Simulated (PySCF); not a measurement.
Pt (SMILES [Pt]), triplet (core potentials on Pt). Base run: DF-PBE0/def2-TZVPD (PySCF).

Input for PySCF:
```python
from pyscf import gto, scf, dft
import numpy

mol = gto.M(
    atom='''
Pt    0.00000000    0.00000000    0.00000000
''',
    basis='def2-tzvpd',
    ecp={'Pt': 'def2-tzvpd'},
    spin=2,
    verbose=4,
)
print('smallest overlap eigenvalue', numpy.linalg.eigvalsh(mol.intor('int1e_ovlp'))[0])

mf = dft.UKS(mol)
mf.xc = 'pbe0'
mf = mf.density_fit(auxbasis='def2-universal-jkfit')
mf.kernel()
```

Variants of this job, named by their change:

```csv
change,ΔE vs base (µEh),basis functions,orbitals kept,SCF cycles
base,0.0,43,43,18
remove_linear_dep_ threshold = 1e-6,0.0,43,43,18
remove_linear_dep_ threshold = 1e-2,-0.1,43,43,14
remove_linear_dep_ threshold = 1e-4,0.0,43,43,18
remove_linear_dep_ threshold = 1e-8,0.0,43,43,18
remove_linear_dep_ threshold = 1e-3,0.0,43,43,18
cart = on,-87.7,49,49,16
remove_linear_dep_ threshold = 1e-5,0.0,43,43,18
```

Open shells are given as the SCF converged; they aren't shown to be the lowest states, and a large step between rows can be another state.
